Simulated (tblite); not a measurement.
C₆H₉GeNS.
Numbering: `[cH:1]1[n:2][s:3][cH:4][c:5]1[C@@H:6]1[CH2:7][CH2:8][GeH2:9]1` (hydrogens: H10 on C1; H11 on C4; H12 on C6; H13, H14 on C7; H15, H16 on C8; H17, H18 on Ge9)

Computed with GFN2-xTB (tblite), gas phase: L-BFGS steps from a force-field or distance-geometry start until the largest atomic force falls under 0.01 eV/Å.

The end geometry, which sets the zero of energy:
```
atom  x, y, z in Å
C1      1.5183    0.9931    0.4220
N2      2.7724    1.2264    0.6901
S3      3.6607   -0.1363    0.5618
C4      2.3156   -1.1031    0.1174
C5      1.1803   -0.3398    0.0777
C6     -0.1826   -0.8144   -0.2473
C7     -0.9327    0.0751   -1.2713
C8     -1.9373    0.8550   -0.3974
Ge9    -1.5645   -0.3445    1.1456
H10     0.8202    1.8128    0.4745
H11     2.4299   -2.1494   -0.0820
H12    -0.1307   -1.8567   -0.5661
H13    -0.2583    0.7227   -1.8327
H14    -1.4604   -0.5549   -1.9869
H15    -2.9430    0.8796   -0.8108
H16    -1.6251    1.8843   -0.2299
H17    -1.0726    0.2529    2.4435
H18    -2.5988   -1.3964    1.4802
```

**Question.** These geometries come from the run, each turned onto the end geometry. Order them by energy, lowest first.
A.
```
atom  x, y, z in Å
C1      1.5250    1.0195    0.4167
N2      2.7873    1.2403    0.6539
S3      3.6696   -0.1243    0.5165
C4      2.3095   -1.0820    0.1122
C5      1.1767   -0.3149    0.0965
C6     -0.1779   -0.8137   -0.2114
C7     -0.9436    0.0407   -1.2545
C8     -1.9183    0.8685   -0.3911
Ge9    -1.5856   -0.3530    1.1392
H10     0.8527    1.8616    0.4853
H11     2.3912   -2.1301   -0.0853
H12    -0.0977   -1.8586   -0.5079
H13    -0.2817    0.6589   -1.8582
H14    -1.4991   -0.6104   -1.9275
H15    -2.9214    0.9649   -0.8022
H16    -1.5393    1.8707   -0.2025
H17    -1.1337    0.2065    2.4717
H18    -2.6222   -1.4381    1.3370
```
B.
```
atom  x, y, z in Å
C1      1.5448    1.0518    0.4270
N2      2.8168    1.2367    0.6531
S3      3.6663   -0.1537    0.5137
C4      2.2799   -1.0569    0.1086
C5      1.1671   -0.2783    0.1033
C6     -0.1775   -0.7914   -0.2098
C7     -0.9316    0.0351   -1.2817
C8     -1.8861    0.8542   -0.3806
Ge9    -1.5785   -0.3754    1.1374
H10     0.8212    1.8549    0.4830
H11     2.3570   -2.0986   -0.0840
H12    -0.1906   -1.8431   -0.4334
H13    -0.2801    0.6634   -1.8824
H14    -1.4791   -0.6408   -1.9463
H15    -2.8884    0.9118   -0.7559
H16    -1.5226    1.8511   -0.1394
H17    -1.0810    0.2403    2.4200
H18    -2.6461   -1.4549    1.2558
```
C.
```
atom  x, y, z in Å
C1      1.5255    1.0229    0.4167
N2      2.7870    1.2463    0.6557
S3      3.6680   -0.1144    0.5177
C4      2.3085   -1.0840    0.1127
C5      1.1747   -0.3127    0.0925
C6     -0.1818   -0.8111   -0.2056
C7     -0.9409    0.0451   -1.2532
C8     -1.9198    0.8633   -0.3825
Ge9    -1.5893   -0.3525    1.1384
H10     0.8604    1.8641    0.4880
H11     2.3749   -2.1360   -0.0894
H12    -0.1075   -1.8641   -0.4925
H13    -0.2812    0.6564   -1.8694
H14    -1.4885   -0.6093   -1.9270
H15    -2.9242    0.9568   -0.7950
H16    -1.5320    1.8608   -0.1909
H17    -1.1186    0.2151    2.4593
H18    -2.6240   -1.4403    1.3129
```
D.
```
atom  x, y, z in Å
C1      1.5212    1.0040    0.4113
N2      2.7776    1.2427    0.6638
S3      3.6700   -0.1169    0.5328
C4      2.3230   -1.0906    0.1119
C5      1.1831   -0.3325    0.0815
C6     -0.1799   -0.8167   -0.2307
C7     -0.9393    0.0566   -1.2619
C8     -1.9152    0.8691   -0.3864
Ge9    -1.5823   -0.3527    1.1463
H10     0.8218    1.8221    0.4682
H11     2.4433   -2.1371   -0.0820
H12    -0.1209   -1.8626   -0.5376
H13    -0.2721    0.6800   -1.8582
H14    -1.4904   -0.5879   -1.9466
H15    -2.9164    0.9462   -0.8051
H16    -1.5531    1.8799   -0.2051
H17    -1.1515    0.2144    2.4786
H18    -2.6276   -1.4117    1.4077
```
E.
```
atom  x, y, z in Å
C1      1.5314    1.0197    0.4204
N2      2.7947    1.2446    0.6549
S3      3.6694   -0.1269    0.5172
C4      2.3074   -1.0830    0.1123
C5      1.1758   -0.3134    0.0943
C6     -0.1819   -0.8126   -0.2204
C7     -0.9476    0.0445   -1.2594
C8     -1.9155    0.8710   -0.3885
Ge9    -1.5895   -0.3541    1.1452
H10     0.8456    1.8496    0.4813
H11     2.4085   -2.1313   -0.0825
H12    -0.0957   -1.8592   -0.5222
H13    -0.2782    0.6625   -1.8578
H14    -1.5048   -0.6123   -1.9287
H15    -2.9147    0.9655   -0.8087
H16    -1.5431    1.8793   -0.2133
H17    -1.1505    0.1963    2.4805
H18    -2.6199   -1.4336    1.3639
```

**Answer.** D (0.002 eV), E (0.008 eV), A (0.016 eV), C (0.028 eV), B (0.164 eV).

In the order of the answer:

```csv
step,E above end (eV),largest force (eV/Å),rms force component (eV/Å),rms distance from end (Å),rms bond change (Å),bond most changed (Å)
29,0.002,0.03,0.009,0.046,0.001,Ge9–H18 -0.002
12,0.008,0.08,0.028,0.063,0.002,Ge9–H18 -0.004
9,0.016,0.17,0.057,0.066,0.004,C6–Ge9 -0.013
7,0.028,0.21,0.083,0.071,0.006,C6–Ge9 -0.018
2,0.164,0.81,0.225,0.093,0.011,C6–Ge9 -0.030
```

What follows is the cost of the whole relaxation. Time: 0.91 s. Hardware: Arm Neoverse N1, one thread, shared host.
